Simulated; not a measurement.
Dispersion coefficients C6 (hartree bohr^6) between ground-configuration atoms and ions, from the Casimir-Polder integral (3/pi) of alpha_A(iw) alpha_B(iw). Method: scalar-relativistic Kohn-Sham, LDA (Slater exchange, Perdew-Wang correlation), spin-unpolarised, spherical densities, finite nucleus; Fermi nuclear charge, rms radius of each element as measured or else 0.836 A^(1/3) + 0.57 fm; computed with a radial shooting solver on a logarithmic mesh with Libxc functionals. Response by self-consistent Sternheimer equations with the Hartree and adiabatic LDA kernel, the relativistic mass of each level held fixed and spin-orbit coupling left out. For heavy and open-shell atoms this level of theory can miss by tens of per cent.

C6,Es,Cu,Zn+,Br+,Au,Sm+,Hg+
Es,1591,,,,,,
Cu,627.1,250.8,,,,,
Zn+,305.6,125.3,65.45,,,,
Br+,304.3,128.1,70.12,79.20,,,
Au,667.5,274.2,143.9,155.3,316.8,,
Sm+,1026,403.9,197.3,197.4,431.5,662.0,
Hg+,408.2,170.7,92.92,103.9,205.5,265.1,137.4

Static polarisabilities (bohr^3): Es ([Rn] 5f11 7s2) 113.3, Cu ([Ar] 3d10 4s1) 39.20, Zn+ ([Ar] 3d10 4s1) 15.67, Br+ ([Ar] 3d10 4s2 4p4) 12.70, Au ([Xe] 4f14 5d10 6s1) 34.13, Sm+ ([Xe] 4f6 6s1) 75.08, Hg+ ([Xe] 4f14 5d10 6s1) 18.05. The combination rule 2 Ca Cb / ((alpha_b/alpha_a) Ca + (alpha_a/alpha_b) Cb) gives 92.39 for Hg+-Zn+, against 92.92 from the integral.

Cost: 7 timed runs behind this took 0.5 to 5.3 s of wall time each (median 1 s), on one thread (processor not recorded).
